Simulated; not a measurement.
The numbers below are computed, except where a source is named.
Species: Ds X. Configuration: [Xe] 4f14 5d10 5f14 6s1 6p6 6d2 (not the ground configuration).

Level of theory: scalar-relativistic Kohn-Sham, PBE, spin-polarised, spherical densities, finite nucleus; open shells are filled with parallel spins first (spin-orbit coupling, left out, can overturn this in heavy ions); Fermi nuclear charge, rms radius 6.05 fm (estimated from 0.836 A^(1/3) + 0.57 fm) (a radial shooting solver on a logarithmic mesh with Libxc functionals).

Energy parts (hartree):
part                        energy
total                  -44650.7555
kinetic                 58178.4518
electron-nucleus      -117678.6176
Hartree                 15503.6284
exchange-correlation     -654.2180

Orbitals (lengths in bohr, moments of r in powers of bohr; r(90%) holds 90 % of the orbital's charge):
| orbital | occ. | eigenvalue (hartree) | r(90%) |
|---|---|---|---|
| 1s up | 1 | -6727.222 | 0.0193 |
| 1s down | 1 | -6727.216 | 0.0193 |
| 2s up | 1 | -1361.057 | 0.0674 |
| 2s down | 1 | -1361.049 | 0.0674 |
| 2p up | 3 | -1037.294 | 0.0700 |
| 2p down | 3 | -1037.287 | 0.0700 |
| 3s up | 1 | -366.3641 | 0.164 |
| 3s down | 1 | -366.3595 | 0.164 |
| 3p up | 3 | -279.7377 | 0.180 |
| 3p down | 3 | -279.7331 | 0.180 |
| 3d up | 5 | -225.0143 | 0.171 |
| 3d down | 5 | -225.0083 | 0.171 |
| 4s up | 1 | -106.9013 | 0.339 |
| 4s down | 1 | -106.8934 | 0.339 |
| 4p up | 3 | -78.84508 | 0.381 |
| 4p down | 3 | -78.83697 | 0.381 |
| 4d up | 5 | -58.00831 | 0.402 |
| 4d down | 5 | -57.99905 | 0.402 |
| 4f up | 7 | -38.36416 | 0.396 |
| 4f down | 7 | -38.35537 | 0.395 |
| 5s up | 1 | -30.69992 | 0.660 |
| 5s down | 1 | -30.68389 | 0.660 |
| 5p up | 3 | -21.41548 | 0.766 |
| 5p down | 3 | -21.39962 | 0.766 |
| 5d up | 5 | -13.89611 | 0.882 |
| 5d down | 5 | -13.87495 | 0.880 |
| 5f up | 7 | -6.97657 | 1.11 |
| 5f down | 7 | -6.93930 | 1.10 |
| 6s up | 1 | -9.19509 | 1.34 |
| 6s down | 0 | -9.12248 | 1.33 |
| 6p up | 3 | -6.62738 | 1.62 |
| 6p down | 3 | -6.53462 | 1.62 |
| 6d up | 2 | -4.49873 | 2.02 |
| 6d down | 0 | -4.40345 | 2.04 |

The highest occupied level is 6d up at -122.42 eV. The configuration is held as typed, so some empty levels lie below it. The spin density at the nucleus is 12116 e/bohr^3 (1s 36, 2s 2, 3s 9, 4s 6, 5s 9, 6s 12055).

Run time: the calculation behind this took 0.38 s of wall time on one thread (processor not recorded).
